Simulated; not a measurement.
All-electron atom: neutral curium in [Rn] 5f7 6d1 7s2.

All-electron calculation, Dirac Kohn-Sham, PBEsol, spin-unpolarised, spherical densities, finite nucleus; open shells are shared between the two j in proportion to 2j + 1; Fermi nuclear charge, rms radius 5.8153 fm. Program: a radial shooting solver on a logarithmic mesh with Libxc functionals.

Energy parts (eV):
| part | energy |
|---|---|
| total | -852583.60 |
| kinetic | 1067925.87 |
| electron-nucleus | -2222454.01 |
| Hartree | 315837.17 |
| exchange-correlation | -13892.64 |

Orbitals (lengths in bohr, moments of r in powers of bohr):
[
 {"orbital": "1s1/2", "occ.": "2", "eigenvalue (eV)": "-128321.7", "<1/r>": "132.3", "<r>": "0.01281", "<r^2>": "0.0002320", "<r^4>": "1.562e-07"},
 {"orbital": "2s1/2", "occ.": "2", "eigenvalue (eV)": "-24365.48", "<1/r>": "33.80", "<r>": "0.05292", "<r^2>": "0.003392", "<r^4>": "0.00002071"},
 {"orbital": "2p1/2", "occ.": "2", "eigenvalue (eV)": "-23562.21", "<1/r>": "33.82", "<r>": "0.04255", "<r^2>": "0.002310", "<r^4>": "0.00001165"},
 {"orbital": "2p3/2", "occ.": "4", "eigenvalue (eV)": "-18825.62", "<1/r>": "23.94", "<r>": "0.05334", "<r^2>": "0.003469", "<r^4>": "0.00002369"},
 {"orbital": "3s1/2", "occ.": "2", "eigenvalue (eV)": "-6237.218", "<1/r>": "12.24", "<r>": "0.1380", "<r^2>": "0.02197", "<r^4>": "0.0007351"},
 {"orbital": "3p1/2", "occ.": "2", "eigenvalue (eV)": "-5863.741", "<1/r>": "12.16", "<r>": "0.1292", "<r^2>": "0.01962", "<r^4>": "0.0006167"},
 {"orbital": "3p3/2", "occ.": "4", "eigenvalue (eV)": "-4760.291", "<1/r>": "9.545", "<r>": "0.1486", "<r^2>": "0.02569", "<r^4>": "0.001033"},
 {"orbital": "3d3/2", "occ.": "4", "eigenvalue (eV)": "-4165.394", "<1/r>": "9.450", "<r>": "0.1278", "<r^2>": "0.01916", "<r^4>": "0.0006463"},
 {"orbital": "3d5/2", "occ.": "6", "eigenvalue (eV)": "-3946.963", "<1/r>": "8.945", "<r>": "0.1334", "<r^2>": "0.02076", "<r^4>": "0.0007471"},
 {"orbital": "4s1/2", "occ.": "2", "eigenvalue (eV)": "-1630.599", "<1/r>": "5.255", "<r>": "0.2988", "<r^2>": "0.1010", "<r^4>": "0.01460"},
 {"orbital": "4p1/2", "occ.": "2", "eigenvalue (eV)": "-1458.686", "<1/r>": "5.150", "<r>": "0.2962", "<r^2>": "0.1000", "<r^4>": "0.01466"},
 {"orbital": "4p3/2", "occ.": "4", "eigenvalue (eV)": "-1164.731", "<1/r>": "4.250", "<r>": "0.3338", "<r^2>": "0.1266", "<r^4>": "0.02330"},
 {"orbital": "4d3/2", "occ.": "4", "eigenvalue (eV)": "-890.5085", "<1/r>": "4.075", "<r>": "0.3287", "<r^2>": "0.1245", "<r^4>": "0.02381"},
 {"orbital": "4d5/2", "occ.": "6", "eigenvalue (eV)": "-837.2291", "<1/r>": "3.897", "<r>": "0.3398", "<r^2>": "0.1328", "<r^4>": "0.02698"},
 {"orbital": "4f5/2", "occ.": "6", "eigenvalue (eV)": "-476.0449", "<1/r>": "3.647", "<r>": "0.3250", "<r^2>": "0.1232", "<r^4>": "0.02669"},
 {"orbital": "4f7/2", "occ.": "8", "eigenvalue (eV)": "-461.6575", "<1/r>": "3.580", "<r>": "0.3304", "<r^2>": "0.1271", "<r^4>": "0.02833"},
 {"orbital": "5s1/2", "occ.": "2", "eigenvalue (eV)": "-371.5130", "<1/r>": "2.365", "<r>": "0.6140", "<r^2>": "0.4217", "<r^4>": "0.2488"},
 {"orbital": "5p1/2", "occ.": "2", "eigenvalue (eV)": "-302.2677", "<1/r>": "2.255", "<r>": "0.6350", "<r^2>": "0.4530", "<r^4>": "0.2920"},
 {"orbital": "5p3/2", "occ.": "4", "eigenvalue (eV)": "-228.8799", "<1/r>": "1.915", "<r>": "0.7148", "<r^2>": "0.5735", "<r^4>": "0.4689"},
 {"orbital": "5d3/2", "occ.": "4", "eigenvalue (eV)": "-126.9557", "<1/r>": "1.696", "<r>": "0.7894", "<r^2>": "0.7078", "<r^4>": "0.7532"},
 {"orbital": "5d5/2", "occ.": "6", "eigenvalue (eV)": "-115.9893", "<1/r>": "1.627", "<r>": "0.8171", "<r^2>": "0.7583", "<r^4>": "0.8666"},
 {"orbital": "5f5/2", "occ.": "3", "eigenvalue (eV)": "-7.4514", "<1/r>": "1.105", "<r>": "1.215", "<r^2>": "1.822", "<r^4>": "7.606"},
 {"orbital": "5f7/2", "occ.": "4", "eigenvalue (eV)": "-6.0551", "<1/r>": "1.072", "<r>": "1.256", "<r^2>": "1.965", "<r^4>": "9.235"},
 {"orbital": "6s1/2", "occ.": "2", "eigenvalue (eV)": "-55.6119", "<1/r>": "0.9959", "<r>": "1.348", "<r^2>": "2.031", "<r^4>": "5.937"},
 {"orbital": "6p1/2", "occ.": "2", "eigenvalue (eV)": "-35.0751", "<1/r>": "0.8839", "<r>": "1.501", "<r^2>": "2.537", "<r^4>": "9.629"},
 {"orbital": "6p3/2", "occ.": "4", "eigenvalue (eV)": "-23.1836", "<1/r>": "0.7355", "<r>": "1.758", "<r^2>": "3.491", "<r^4>": "18.63"},
 {"orbital": "6d3/2", "occ.": "0.4", "eigenvalue (eV)": "-2.4154", "<1/r>": "0.4341", "<r>": "3.027", "<r^2>": "11.14", "<r^4>": "259.2"},
 {"orbital": "6d5/2", "occ.": "0.6", "eigenvalue (eV)": "-1.8388", "<1/r>": "0.3986", "<r>": "3.303", "<r^2>": "13.37", "<r^4>": "383.7"},
 {"orbital": "7s1/2", "occ.": "2", "eigenvalue (eV)": "-4.5560", "<1/r>": "0.3287", "<r>": "3.816", "<r^2>": "16.50", "<r^4>": "427.1"},
 {"orbital": "7p1/2", "occ.": "0", "eigenvalue (eV)": "-1.6207", "<1/r>": "0.2441", "<r>": "5.114", "<r^2>": "30.20", "<r^4>": "1563"},
 {"orbital": "7p3/2", "occ.": "0", "eigenvalue (eV)": "-0.9439", "<1/r>": "0.2004", "<r>": "6.218", "<r^2>": "44.90", "<r^4>": "3533"}
]

The highest occupied level is 6d5/2 at -1.839 eV. The electron density at the nucleus is 8.659e+06 e/bohr^3. For comparison, the ionisation energy in NIST's Atomic Spectra Database is 5.992 eV (measured). In exact Kohn-Sham theory the highest level is minus the ionisation energy, but local and semilocal functionals leave it too shallow, through self-interaction and a potential that decays too fast; potentials with the right tail come closer. The density falls to 0.001 e/bohr^3 at r = 5.21 bohr. Summed over all electrons, <r^2> = 97.69 bohr^2, which gives a Langevin (diamagnetic) susceptibility term of -77.4 x 10^-6 cm^3/mol.

Beside tabulated values, note that spin-unpolarised runs miss the spin-polarisation part of the exchange energy of open shells.

Time and hardware: the calculation behind this took 0.32 s (wall time) on one thread (processor not recorded).
